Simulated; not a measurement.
Reactions of CH$_{8}$SeSi$_{2}$ (`C[SiH]([SiH3])[SeH]`).

Calculated with an electronic-structure code (gas phase, PBE0-D4/def2-TZVP geometries, no zero-point term in ΔE). CBS: MP2 limit from def2 TZ/QZ plus the TZ coupled-cluster correction, frozen cores. This one scheme is used for every species. Elements past krypton have def2 core potentials. For Sb, Se, Ta, Ti outer-core shells are correlated without core-valence functions, which leaves a few kJ/mol of doubt a bond. Scalar relativity is left out up to krypton. One conformer a species, not always the lowest. Close contacts that the SMILES don't draw, and that count in the energies: Se···B 2.35 Å in `CBC[SeH]`.

(1) Order these by ΔE at CCSD(T)/CBS, lowest first. (Estimate.)
A. `C[SiH]([SiH3])[SeH]` + H–F → `C[SiH](F)[SiH3]` + H₂Se
B. `C[SiH]([SiH3])[SeH]` + `BOCF` → `BOC[SiH3]` + `C[SiH](F)[SeH]`
C. `C[SiH]([SiH3])[SeH]` + `CB[CH2][SbH2]` → `C[SiH]([SiH3])[SbH2]` + `CBC[SeH]`
D. `C[SiH]([SiH3])[SeH]` + `O=C([SiH3])O[SiH3]` → `O=C([SeH])O[SiH3]` + `C[SiH]([SiH3])[SiH3]`
E. `C[SiH]([SiH3])[SeH]` + `O[Si]O` → `CO[Si]O` + `[SiH3][SiH2][SeH]`
F. `C[SiH]([SiH3])[SeH]` + `[F][Ti]([F])([F])[Cl]` → `C[SiH](F)[SiH3]` + `[F][Ti]([F])([Cl])[SeH]`
G. `C[SiH]([SiH3])[SeH]` + `C=C([SiH3])C=S` → `C[SiH]([SiH3])C=S` + `C=C([SiH3])[SeH]`
H. `C[SiH]([SiH3])[SeH]` + `[NH2][Ta](=[O])([OH])[OH]` → `N[SiH]([SiH3])[SeH]` + `[CH3][Ta](=[O])([OH])[OH]`

Largest T1 diagnostic: 0.024, for `[F][Ti]([F])([F])[Cl]`.

## Answers

(1) B (-180.2 kJ/mol), A (-57.9 kJ/mol), F (-2.6 kJ/mol), H (+38.8 kJ/mol), C (+58.0 kJ/mol), D (+72.8 kJ/mol), G (+89.8 kJ/mol), E (+101.8 kJ/mol).

Wall-clock times of runs on species here (2 to 14 atoms): PBE0-D4/def2-TZVP relaxation (24 runs), 0.76 to 81 s each; PBE0-D4/def2-TZVP vibrational analysis (17 runs), 1.2 s to 5.2 min each. They ran on 2 to 4 threads of various AMD EPYC, Arm Neoverse and Intel Xeon processors (where recorded). Some hosts were shared, and the program was a development build.
